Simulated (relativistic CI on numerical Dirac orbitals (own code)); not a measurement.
# Slater and spin-orbit integrals, Ds101+

Computed by Dirac-Coulomb-Breit CI, KLI orbitals optimised for each configuration, QED by a radiative potential, unscaled Slater integrals (own radial code, finite nucleus).

Slater integrals F^k, G^k are unscaled and averaged over j, outside the closed core 1s2; ζ comes from projecting the Hamiltonian with its Breit term on Σ l·s of the shell.

- 2s2 2p5: ζ(2p) = 5.3614e+07 cm⁻¹; <r>(2p) = 0.04028, <r^2>(2p) = 0.002048 (bohr units).
- 2s2 2p4 3s: F^2(2p,2p) = 2.209e+06, ζ(2p) = 5.4023e+07, G^1(2p,3s) = 274940 cm⁻¹; <r>(2p) = 0.04013, <r^2>(2p) = 0.002033, <r>(3s) = 0.102, <r^2>(3s) = 0.01207 (bohr units).
- 2s2 2p4 3p: F^2(2p,2p) = 2.2083e+06, ζ(2p) = 5.4036e+07, F^2(2p,3p) = 666930, G^0(2p,3p) = 308780, G^2(2p,3p) = 303550, ζ(3p) = 1.5435e+07 cm⁻¹; <r>(2p) = 0.04015, <r^2>(2p) = 0.002034, <r>(3p) = 0.1059, <r^2>(3p) = 0.01321 (bohr units).

Averages of the first 10 configurations, taken without configuration mixing, which lowers the lowest level and can move excited configurations by several eV; other configurations of the list can lie among them:

```
Configuration  Parity  States  Average energy above the lowest level (eV)
      2s2 2p5     odd       6                                      3324.2
       2s 2p6    even       2                                     10854.6
   2s2 2p4 3s    even      30                                     24644.0
   2s2 2p4 3p     odd      90                                     26811.8
   2s2 2p4 3d    even     150                                     28336.3
       2p6 3s    even       2                                     39747.9
    2s 2p5 3s     odd      24                                     32140.1
       2p6 3p     odd       6                                     41887.8
       2p6 3d    even      10                                     43416.3
   2s2 2p4 4s    even      30                                     33956.1
```

Timing: the calculation behind this took 0.61 s of wall time on one thread (processor not recorded).
